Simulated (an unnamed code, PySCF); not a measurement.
C$_{2}$H$_{7}$AlCl$_{2}$O, singlet, at a GFN2-xTB geometry (such geometries of metal compounds can be far from the true shape). Base run: CASSCF(2,3)/STO-3G (PySCF).

Here is a job for PySCF.
```python
from pyscf import gto, scf, mcscf
import numpy

mol = gto.M(
    atom='''
Al   -0.119459   -0.134605    0.448806
Cl    0.474307    1.611236    1.377929
Cl    1.306110   -1.534358   -0.050960
C    -1.952301   -0.822762    0.856028
H    -2.700935   -0.033277    0.946448
H    -1.973573   -1.361887    1.805612
H    -2.325338   -1.528296    0.110489
C    -0.673882    0.148893   -2.603832
O    -0.417167    0.721470   -1.330208
H    -1.674717    0.410877   -2.952268
H    -0.605081   -0.928869   -2.474213
H     0.072018    0.471791   -3.332118
H    -0.412061    1.684058   -1.368414
''',
    basis='sto-3g',
    charge=0,
    spin=0,
    verbose=4,
)

mf = scf.RHF(mol)
mf.kernel()
mc = mcscf.CASSCF(mf, 3, 2)
mc.fix_spin_(ss=0.0)
mc.kernel()
occ = numpy.linalg.eigvalsh(mc.fcisolver.make_rdm1(mc.ci, mc.ncas, mc.nelecas))[::-1]
ss = mc.fcisolver.spin_square(mc.ci, mc.ncas, mc.nelecas)[0]
print('natural occupations', occ.round(4), ' <S^2>', round(ss, 4))
```

Programs used: unnamed code, PySCF; a row that names a program was run with it.

The base run was repeated with changes; each row names its change, and settings that it needs were set with it.

```csv
change,ΔE vs base (mEh),natural occupations,<S^2> of the state,outcome
base,0.000,1.98 0.02 0.00,0.00,converged
start = MP2 natural orbitals,-4.006,1.98 0.02 0.00,0.00,converged
orbitals = fixed (CASCI); correction = SC-NEVPT2,?,2.00 0.00 0.00,0.00,converged
solver = newton,0.000,1.98 0.02 0.00,0.00,converged
code = unnamed,-3.985,-,-,converged
orbitals = fixed (CASCI),?,2.00 0.00 0.00,0.00,converged
"active space = 8 electrons, 8 orbitals",-47.485,1.99 1.98 1.98 1.98 0.02 0.02 0.02 0.01,0.00,converged
"active space = 8 electrons, 9 orbitals",?,?,0.00,converged
conv_tol = 1e-5,0.038,1.98 0.02 0.00,0.00,converged
"active space = 10 electrons, 9 orbitals",-,-,-,not converged
"code = unnamed; correction = SC-NEVPT2, all electrons",-169.0,-,-,converged
```

Problem. Fill in the missing entries.

Solution. 
- orbitals = fixed (CASCI); correction = SC-NEVPT2, ΔE vs base (mEh): -166.5
- orbitals = fixed (CASCI), ΔE vs base (mEh): 13.123
- active space = 8 electrons, 9 orbitals, ΔE vs base (mEh): -49.168
- active space = 8 electrons, 9 orbitals, natural occupations: 1.99 1.98 1.98 1.98 0.02 0.02 0.02 0.01 0.00

Active orbitals are taken around the Fermi level unless the row says otherwise; CASSCF can end in different local minima, and two programs can end on different orbitals. State-averaged rows give the lowest state.
